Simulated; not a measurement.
Computed with an electronic-structure code on PBE0-D4/def2-TZVP structures; ΔE is electronic, products minus reactants. CCSD(T)/CBS is the MP2 limit (def2-TZVPP, def2-QZVPP) plus CCSD(T) − MP2 in def2-TZVPP, frozen cores. Functionals use def2-TZVPP. One conformer a species, not always the lowest.

`N[SiH](F)CF` + `F[B](F)[AlH2]` → `FC[SiH](F)[AlH2]` + `NB(F)F`  (redistribution)

`N[SiH](F)CF`:

```xyz
10

N     1.572    0.045   -0.217
Si    0.013    0.701   -0.251
F    -0.229    1.904    0.783
C    -1.172   -0.691    0.211
F    -0.607   -1.463    1.229
H     2.377    0.531   -0.574
H     1.816   -0.637    0.483
H    -0.275    1.271   -1.587
H    -1.360   -1.348   -0.644
H    -2.135   -0.314    0.568
```

`F[B](F)[AlH2]`:

```xyz
6

F    -0.919   -1.890    0.380
B    -0.890   -0.650   -0.091
F    -2.009   -0.250   -0.678
Al    0.845    0.617    0.086
H     1.951    0.619   -1.052
H     1.022    1.553    1.355
```

`FC[SiH](F)[AlH2]`:

Cartesian coordinates in Å:
```
F 1.486 -0.079 2.315
C 0.648 -0.568 1.321
Si 0.150 0.780 0.090
F -0.765 1.861 0.859
Al -1.047 -0.158 -1.866
H -0.228 -1.013 1.806
H 1.175 -1.371 0.790
H 1.403 1.483 -0.310
H -2.361 0.523 -2.436
H -0.461 -1.457 -2.569
```

`NB(F)F`:

```xyz
6

N     0.244    0.593   -0.383
B    -0.211   -0.513    0.331
F    -1.312   -1.163   -0.034
F     0.441   -0.957    1.402
H     1.072    1.097   -0.123
H    -0.234    0.943   -1.193
```

CCSD(T)/CBS gives -53.9 kJ/mol.

Q: Another level gave -62.9 kJ/mol. Which?
A. LDA (SPW92)/def2-TZVPP
B. BLYP-D4/def2-TZVPP
C. ωB97M-V/def2-TZVPP
D. r2SCANh/def2-TZVPP

A: D. r2SCANh -62.9, BLYP-D4 -56.3, ωB97M-V -51.3, LDA (SPW92) -68.1 kJ/mol.

Q: What do rigid-rotor, harmonic-oscillator terms from PBE0-D4/def2-TZVP frequencies (298.15 K, 1 bar) make of the CCSD(T)/CBS value? (An estimate is asked.)

A: Computed: ΔZPE = +3.3 kJ/mol, ΔH = -51.1 kJ/mol, ΔS = -3 J/(mol·K), ΔG = -50.1 kJ/mol.

Largest T1 diagnostic among the species: 0.014.

Leaving LDA and LC-ωPBE aside and taking each functional with its dispersion term where it has one, the values, not all of them listed here, spread over 15.0 kJ/mol, from HSE06-D4 to ωB97M-V. In def2-TZVPP, CCSD(T) changes the Hartree–Fock value by +3.9 kJ/mol (the triples alone add +0.8 kJ/mol) and MP2 by +6.8 kJ/mol.

Wall times of runs on species here (6 to 10 atoms): BLYP-D4/def2-TZVPP single point (4 runs), 1.1 to 1.9 s each; PBE0-D4/def2-TZVPP single point (4 runs), 1.3 to 2.8 s each; B97M-V/def2-TZVPP single point (4 runs), 3.6 to 9 s each; wB97M-V/def2-TZVPP single point (4 runs), 4.2 to 11 s each; PBE0-D4/def2-TZVP relaxation (4 runs), 14 to 37 s each; PBE0-D4/def2-TZVP vibrational analysis (4 runs), 53 s to 2.3 min each. They ran on 2 to 4 threads of various Arm Neoverse and Intel Xeon processors (where recorded). Some hosts were shared, so the times are rough. The program was a development build.
